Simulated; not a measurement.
CH4ClNSi, SMILES `C=N[SiH2]Cl` at its PBE0-D4/def2-TZVP geometry, where that method's forces vanish. Charge 0, multiplicity 1.

```xyz
8

C     0.7382    0.6900    1.1524
N    -0.3770    0.5408    0.5924
Si   -0.7466   -0.4150   -0.7916
Cl    0.8983   -1.4009   -1.5603
H     1.6641    0.2048    0.8121
H     0.8281    1.3344    2.0338
H    -1.7382   -1.4358   -0.3944
H    -1.2668    0.4816   -1.8445
```

Problem. What forces (eV/Å) does B3LYP-D4/def2-TZVPP give on these atoms in the Gaussian-basis code of the program? (Best estimate.)

Solution. The program gave:
```
C1   0.171  0.067  0.144
N2  -0.074 -0.003 -0.028
Si3 -0.322  0.037 -0.056
Cl4  0.178 -0.110 -0.088
H5  -0.052  0.040  0.036
H6   0.017 -0.044 -0.052
H7   0.057  0.073 -0.030
H8   0.024 -0.061  0.072
```

B3LYP here is the variant with VWN-RPA as its local correlation; programs differ in this.

Wall times of runs on this molecule (8 atoms): PBE0-D4/def2-TZVPP single point, 3.5 s; PBE0-D4/def2-TZVP vibrational analysis, 2 min. They ran on 2 threads of Arm Neoverse V1. The hosts were shared with other jobs. The program was a development build.
